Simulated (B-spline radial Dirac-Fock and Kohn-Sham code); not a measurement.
**Electron momentum distribution of Bh⁸⁴⁺: Compton profiles**

System: the Bh⁸⁴⁺ ion, configuration [Ar] 3d5 (predicted ground configuration).

Input file task.json (cfg lists n, l and occupation; rrms is the nuclear radius in fm):

```json
{"items": [{
  "Z": 107,
  "q": 84,
  "cfg": [[1, 0, 2], [2, 0, 2], [2, 1, 6], [3, 0, 2], [3, 1, 6], [3, 2, 5]],
  "A": 270,
  "rrms": 5.9733,
  "do": ["scatter"],
  "s": [0.0, 0.05, 0.1, 0.15, 0.2, 0.25, 0.3, 0.35, 0.4, 0.45, 0.5, 0.6, 0.7, 0.8, 0.9, 1.0, 1.1, 1.2, 1.4, 1.6, 1.8, 2.0, 2.5, 3.0, 3.5, 4.0, 5.0, 6.0],
  "pz": [0, 0.1, 0.2, 0.3, 0.4, 0.5, 0.6, 0.8, 1.0, 1.2, 1.4, 1.6, 1.8, 2.0, 2.5, 3.0, 4.0, 5.0, 7.0, 10.0, 15.0, 20.0, 30.0, 40.0, 60.0, 100.0],
  "hv_scatter": [2000, 8047.8, 10000, 20000, 30000, 50000, 200000, 1000000]
}]}
```

Run with: `python xray_run.py task.json out`

Model: the impulse approximation on Dirac-Fock orbitals of the configuration average with a finite nucleus. Program: a radial finite-basis atomic code. pz is in atomic units of momentum; subshell profiles are per electron, for a selection of subshells; open shells are spread over both j values by their weights.

| pz | J total | J 1s1/2 | J 2p1/2 | J 3d3/2 | J 3d5/2 |
| --- | --- | --- | --- | --- | --- |
| 0 | 0.4743 | 0.00570 | 0.00971 | 0.0187 | 0.0195 |
| 1.2 | 0.4730 | 0.00570 | 0.00971 | 0.0187 | 0.0195 |
| 1.4 | 0.4725 | 0.00570 | 0.00971 | 0.0187 | 0.0195 |
| 1.6 | 0.4720 | 0.00570 | 0.00971 | 0.0187 | 0.0195 |
| 1.8 | 0.4714 | 0.00570 | 0.00971 | 0.0187 | 0.0195 |
| 2 | 0.4707 | 0.00570 | 0.00971 | 0.0187 | 0.0195 |
| 2.5 | 0.4686 | 0.00570 | 0.00971 | 0.0187 | 0.0195 |
| 3 | 0.4661 | 0.00569 | 0.00971 | 0.0187 | 0.0195 |
| 4 | 0.4595 | 0.00569 | 0.00971 | 0.0187 | 0.0195 |
| 5 | 0.4511 | 0.00568 | 0.00971 | 0.0187 | 0.0195 |
| 7 | 0.4286 | 0.00565 | 0.00969 | 0.0187 | 0.0195 |
| 10 | 0.3825 | 0.00560 | 0.00965 | 0.0184 | 0.0191 |
| 15 | 0.2903 | 0.00549 | 0.00947 | 0.0166 | 0.0171 |
| 20 | 0.2083 | 0.00532 | 0.00907 | 0.0132 | 0.0131 |
| 30 | 0.1111 | 0.00490 | 0.00762 | 0.00585 | 0.00539 |
| 40 | 0.06488 | 0.00440 | 0.00576 | 0.00207 | 0.00175 |
| 60 | 0.02549 | 0.00333 | 0.00274 | 0.000252 | 0.000181 |
| 100 | 0.006981 | 0.00169 | 0.000581 | 8.65e-06 | 4.53e-06 |

J(0) = 0.4743. The 3p3/2 subshell gives the largest part, 25 %.

Mean momentum ⟨p⟩ by subshell (a.u.): 1s1/2 156, 2s1/2 55.2, 2p1/2 70.4, 2p3/2 49.9, 3s1/2 27.5, 3p1/2 32.4, 3p3/2 26.5, 3d3/2 31.4, 3d5/2 29.9.

Values without a named source are computed, but for edge energies of neutral atoms, which are taken from tables.
